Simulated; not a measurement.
Results of a calculation; reference values are marked as such.
At38+, 47 electrons, occupied as [Kr] 4d10 4f1. Level of theory: scalar-relativistic Kohn-Sham, PBE, spin-unpolarised, spherical densities, point nucleus (a radial shooting solver on a logarithmic mesh with Libxc functionals).

Normalised radial functions P(r) = r R(r), r in bohr:

r,3s,3d,4f
0.0008493,0.4053,0.0000,0.0000
0.00108,0.4776,0.0001,0.0000
0.001373,0.5592,0.0002,0.0000
0.001745,0.6490,0.0003,0.0000
0.002236,0.7478,0.0006,0.0000
0.002842,0.8447,0.0012,0.0000
0.003613,0.9348,0.0022,0.0000
0.004593,1.0061,0.0041,0.0000
0.005839,1.0413,0.0078,0.0000
0.007423,1.0172,0.0146,0.0001
0.009437,0.9062,0.0273,0.0002
0.012,0.6801,0.0504,0.0006
0.01525,0.3190,0.0915,0.0014
0.01939,-0.1732,0.1630,0.0032
0.02465,-0.7475,0.2827,0.0073
0.03158,-1.3053,0.4820,0.0169
0.04015,-1.6212,0.7730,0.0369
0.05104,-1.5003,1.1737,0.0775
0.06489,-0.8013,1.6648,0.1552
0.08249,0.4034,2.1710,0.2937
0.1049,1.7421,2.5526,0.5191
0.1333,2.6530,2.6417,0.8445
0.1695,2.7234,2.3362,1.2430
0.2154,2.0274,1.7026,1.6228
0.2739,1.0846,0.9786,1.8357
0.3509,0.3827,0.4054,1.7352
0.4461,0.0883,0.1189,1.3196
0.5672,0.0117,0.0220,0.7672
0.721,0.0008,0.0023,0.3179
0.9166,0.0000,0.0001,0.0849
1.165,0.0000,0.0000,0.0129

3s: eigenvalue -5798.7 eV, 2 radial nodes at r = 0.0179, 0.0767 bohr, <r> = 0.165 bohr, 90 % of the charge inside 0.242 bohr. 3d: eigenvalue -4344.9 eV, 0 radial nodes, <r> = 0.152 bohr, 90 % of the charge inside 0.234 bohr. 4f: eigenvalue -1593.2 eV, 0 radial nodes, <r> = 0.339 bohr, 90 % of the charge inside 0.507 bohr.

Cost: the run behind this took 0.13 s on one thread (processor not recorded).
